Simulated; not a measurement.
Reactions of ClF₂GeH₃Si (`F[Si](F)(Cl)[GeH3]`).

Isolated molecules relaxed with PBE0-D4/def2-TZVP; ΔE leaves out vibrations. CCSD(T)/CBS adds triple-zeta CCSD(T) − MP2 to the extrapolated MP2 energy (def2 sets, frozen cores). This one scheme is used for every species. DFT in def2-TZVPP. def2 core potentials past Kr. For Ge, I outer-core shells are correlated without core-valence functions, which leaves a few kJ/mol of doubt a bond. Scalar relativity is left out up to krypton. One conformer a species, not always the lowest.

```csv
reaction,PBE-D4 (kJ/mol),CCSD/CBS(def2) (kJ/mol),MP2/CBS(def2) (kJ/mol),CCSD(T)/CBS(def2) (kJ/mol)
`F[Si](F)(Cl)[GeH3]` + `[SH][GeH2][Cl]` → `F[Si](F)(Cl)[S][GeH2][Cl]` + GeH₄,-46,-50,-60,-52
`F[Si](F)(Cl)[GeH3]` + `OC(F)(F)Cl` → `F[Si](F)(F)[GeH3]` + `OC(F)(Cl)Cl`,-16,-21,-27,-23
`F[Si](F)(Cl)[GeH3]` + `O[SiH](Cl)Cl` → `Cl[SiH](Cl)[O][GeH3]` + `F[SiH](F)Cl`,-12,-36,-39,-34
`F[Si](F)(Cl)[GeH3]` + HI → `F[Si](F)(Cl)I` + GeH₄,-55,-64,-76,-64
`F[Si](F)(Cl)[GeH3]` + `[CH3][Al]([OH])[F]` → `[CH3][Al]([F])[O][GeH3]` + `F[SiH](F)Cl`,-4,-28,-29,-25
`F[Si](F)(Cl)[GeH3]` + `[OH][GeH3]` → `[OH][GeH2][GeH3]` + `F[SiH](F)Cl`,-14,-21,-22,-20
`F[Si](F)(Cl)[GeH3]` + `OCS` → `OC[S][GeH3]` + `F[SiH](F)Cl`,-33,-40,-49,-42
`F[Si](F)(Cl)[GeH3]` + `N=C1O[SiH2]1` → `[GeH3]/[N]=C1\O[SiH2]1` + `F[SiH](F)Cl`,14,-4,-13,-4
```

Largest T1 diagnostic: 0.017, for `N=C1O[SiH2]1`.

Wall times of runs on species here (2 to 11 atoms): PBE-D4/def2-TZVPP single point (20 runs), 0.4 to 4.3 s each on 2 to 4 threads, plus one NVIDIA H100 GPU for one of the runs; PBE0-D4/def2-TZVP vibrational analysis (16 runs), 3.6 s to 3.2 min each on 2 to 4 threads. They ran on various AMD EPYC, Arm Neoverse and Intel Xeon processors (where recorded). Some hosts and some GPUs were shared with other jobs. The program was a development build.
